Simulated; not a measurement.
`CB(F)I` + H₂Se → `CB(F)[SeH]` + HI at 600 K and 1 bar (ligand exchange at a B–I bond).

Computed with an electronic-structure code on PBE0-D4/def2-TZVP structures; ΔE is electronic, products minus reactants. CCSD(T)/CBS adds triple-zeta CCSD(T) − MP2 to the extrapolated MP2 energy (def2 sets, frozen cores). def2 core potentials past Kr. For I, Se outer-core shells are correlated without core-valence functions, which leaves a few kJ/mol of doubt a bond. Scalar relativity is left out up to krypton. One conformer a species, not always the lowest.

| species | CCSD(T)/CBS energy (Eh) | H − E (kJ/mol) | S (J/(mol·K)) |
| --- | --- | --- | --- |
| `CB(F)I` | -461.98270 | 158.3 | 395.0 |
| H₂Se | -2401.89790 | 57.0 | 244.8 |
| `CB(F)[SeH]` | -2565.84504 | 184.8 | 396.8 |
| HI | -298.03592 | 31.6 | 227.0 |

H − E and S are ideal-gas, rigid-rotor, harmonic terms from PBE0-D4/def2-TZVP, for one conformer and one mirror image of each species. 1 Eh = 2625.50 kJ/mol, R = 8.31446 J/(mol·K).

**Question.** By hand: ΔE, ΔH, ΔS and ΔG.

**Answer.** ΔE = (-2565.84504) + (-298.03592) − (-461.98270) − (-2401.89790) = -0.00036 Eh = -0.9 kJ/mol. Δ(H − E) = 184.8 + 31.6 − 158.3 − 57.0 = 1.1, so ΔH = 0.2 kJ/mol. ΔS = 396.8 + 227.0 − 395.0 − 244.8 = -16.0 J/(mol·K). ΔG = 0.2 − 600 × (-16.0)/1000 = 9.8 kJ/mol.

**Question.** By hand: the equilibrium constant, and the temperature at which ΔG would vanish if ΔH and ΔS stayed fixed.

**Answer.** log₁₀ K = −ΔG/(RT ln 10) = -0.9. ΔH and −TΔS have one sign here, so there is no such temperature.

TΔS isn't small against ΔH here. A doubt of 5 kJ/mol in ΔE shifts log₁₀ K by 0.4 here. Other conformers and mirror images would add mixing entropy, several J/(mol·K) or more a flexible species. Modes under 60 cm⁻¹, often nearly free rotors, make the harmonic entropy too high. These are equilibria of isolated gas molecules and say nothing of rates. Largest T1 diagnostic: 0.011 (customary marks: 0.02 for closed shells, 0.045 for open ones).

Wall times of runs on species here (2 to 8 atoms): PBE0-D4/def2-TZVP relaxation (4 runs), 2 s to 2.2 min each; PBE0-D4/def2-TZVP vibrational analysis (4 runs), 3.6 s to 2.4 min each. They ran on 2 threads of AMD EPYC 7R13 (where recorded). Some hosts were shared with other jobs. The program was a development build.
